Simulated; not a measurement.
Reactions of C3H9GaOS, SMILES `C[CH](C)[Ga]([OH])[SH]`.

Calculated with an electronic-structure code (gas phase, PBE0-D4/def2-TZVP geometries, no zero-point term in ΔE). CCSD(T)/CBS is the MP2 limit (def2-TZVPP, def2-QZVPP) plus CCSD(T) − MP2 in def2-TZVPP, frozen cores. This one scheme is used for every species. Functionals use def2-TZVPP. Elements past krypton have def2 core potentials. For Ga, In outer-core shells are correlated without core-valence functions, which leaves a few kJ/mol of doubt a bond. Scalar relativity is left out up to krypton. One conformer a species, not always the lowest.

| reaction | ωB97M-V (eV) |
| --- | --- |
| `C[CH](C)[Ga]([OH])[SH]` + H₂O → `C[CH](C)[Ga]([OH])[OH]` + H₂S | 0.32 |
| `C[CH](C)[Ga]([OH])[SH]` + `O[SiH3]` → `[OH][Ga]([SH])[O][SiH3]` + `CCC` | -0.92 |
| `C[CH](C)[Ga]([OH])[SH]` + `CC(C)[O][InH][NH2]` → `CC(C)[O][Ga]([SH])[CH](C)C` + `[NH2][InH][OH]` | 0.01 |
| `C[CH](C)[Ga]([OH])[SH]` + H₂S → `C[CH](C)[Ga]([SH])[SH]` + H₂O | -0.36 |
| `C[CH](C)[Ga]([OH])[SH]` + `CNC` → `C[N](C)[Ga]([OH])[SH]` + `CCC` | -0.52 |
| `C[CH](C)[Ga]([OH])[SH]` + `[OH][AlH][OH]` → `C[CH](C)[Al]([OH])[OH]` + `[OH][GaH][SH]` | -0.02 |

**Question.** Give the CCSD(T)/CBS values in the same order. (Best estimate.)

**Answer.** The program gave: 0.35, -0.88, 0.02, -0.40, -0.53, 0.08 eV.

Largest T1 diagnostic: 0.016, for `[NH2][InH][OH]`.

Wall times of runs on species here: PBE0-D4/def2-TZVP vibrational analysis (11 runs), 0.8 s to 3.3 min each. They ran on 2 to 4 threads of various AMD EPYC, Arm Neoverse and Intel Xeon processors (where recorded), plus one NVIDIA H100 GPU for 2 of the runs. Some shared hosts and GPUs; development build.
